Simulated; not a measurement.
Yb2+, configuration [Kr] 4d10 4f14 5s2 5p5.75 5f0.25 (fractional occupations, a model configuration). Calculated with a radial shooting solver on a logarithmic mesh with Libxc functionals: scalar-relativistic Kohn-Sham, PBE, spin-polarised, spherical densities, finite nucleus; open shells are filled with parallel spins first (spin-orbit coupling, left out, can overturn this in heavy ions); Fermi nuclear charge, rms radius 5.3108 fm.

Unscreened Slater integrals over Kohn-Sham orbitals (hartree). They are taken over the spin-up orbitals.

integral        value
F0(5f,5f)     0.13140
F2(5f,5f)    0.072961
F4(5f,5f)    0.048759
F6(5f,5f)    0.036097
F0(5f,4f)     0.16724
F2(5f,4f)   0.0073787
F4(5f,4f)   0.0021508
F6(5f,4f)   0.0012812
G0(5f,4f)   0.0027684
G2(5f,4f)   0.0022231
G4(5f,4f)   0.0014970
G6(5f,4f)   0.0010991
F0(5f,5p)     0.16537
F2(5f,5p)    0.015805
G2(5f,5p)   0.0016226
G4(5f,5p)   0.0011948
F0(5f,5s)     0.16580
G3(5f,5s)  0.00058680
F0(4f,4f)      1.2217
F2(4f,4f)     0.56394
F4(4f,4f)     0.35076
F6(4f,4f)     0.25152
F0(4f,5p)     0.75626
F2(4f,5p)     0.25367
G2(4f,5p)     0.13677
G4(4f,5p)     0.10353
F0(4f,5s)     0.86332
G3(4f,5s)     0.16169
F0(5p,5p)     0.62996
F2(5p,5p)     0.33815
F0(5p,5s)     0.67978
G1(5p,5s)     0.44999
F0(5s,5s)     0.74695

Derived for the open shells (J is the average intra-shell exchange parameter used in DFT+U). 5p: J = F2/5 = 0.06763 hartree. 5f: F4/F2 = 0.668, F6/F2 = 0.495, J = (286 F2 + 195 F4 + 250 F6)/6435 = 0.006123 hartree.

The calculation behind this took 0.52 s of wall time on one thread (processor not recorded).
